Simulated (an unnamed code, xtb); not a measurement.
Breaking the B1–H2 bond in BH6N (SMILES B.N) (multiplicity 1 held, fragments rigid). Energies count from the point at 1.208 Å.
Geometry at that point (charge 0, multiplicity 1):
```xyz
8

B      0.24111     0.71647     0.54143
H      1.06053     0.26654     1.30683
H      0.69017     1.54277    -0.21704
H     -0.78509     1.06009     1.07862
N     -0.18886    -0.56121    -0.42411
H     -0.58239    -1.31761     0.12826
H      0.61665    -0.92531    -0.92480
H     -0.88340    -0.28034    -1.11029
```

R- and RO- levels are restricted; in cc, def2 and unpolarised 6-31G sets they are followed outwards from rest. Active spaces are followed from a long bond inwards. Curves can end on different states.

Cores are frozen in the correlated methods.

The values were computed with the unnamed code (Gaussian basis) for Hartree–Fock, density functionals and correlated methods; xtb for the GFN methods. Values without a source in brackets are computed. The GFN methods have no spin term and hold the electronic entropy of 300 K.

Energies in kcal/mol.

```
R (Å)  GFN2-xTB  R-HF/cc-pVDZ  R-CCSD/cc-pVDZ  R-CCSDT/cc-pVDZ  FIC-MRCISD on CASSCF(2,2)/cc-pVDZ  FIC-MRCISD+Q on CASSCF(2,2)/cc-pVDZ
-----  --------  ------------  --------------  ---------------  ---------------------------------  -----------------------------------
0.967      21.5          25.8            26.6             26.7                               26.8                                 26.6
1.087       3.1           5.6             6.0              6.1                                6.1                                  6.0
1.208       0.0           0.0             0.0              0.0                                0.0                                  0.0
1.329       3.5           2.5             2.1              2.0                                1.9                                  2.0
1.450       9.7           9.3             8.6              8.4                                8.2                                  8.4
1.631      21.3          23.2            22.0             21.6                               21.1                                 21.6
1.812      34.1          38.3            36.4             35.8                               35.1                                 35.8
2.114      54.6          62.5            58.7             57.4                               56.3                                 57.3
2.416      72.0          83.5            76.7             74.5                               73.2                                 74.3
2.779      88.1         104.6            92.5             88.8                               87.3                                 88.6
3.262     101.7         127.0           105.4             99.3                               97.6                                 98.9
3.866     109.7         148.3           112.5            104.1                              102.1                                103.5
```

Doubts at one or more of the structures used: a restricted determinant that unrestricted orbitals would lower (R-HF/cc-pVDZ, R-CCSD/cc-pVDZ, R-CCSDT/cc-pVDZ); other coupled-cluster roots lie near (R-CCSD/cc-pVDZ, R-CCSDT/cc-pVDZ); T1 above 0.05 (R-CCSD/cc-pVDZ, R-CCSDT/cc-pVDZ).

The unnamed code is an electronic-structure program.
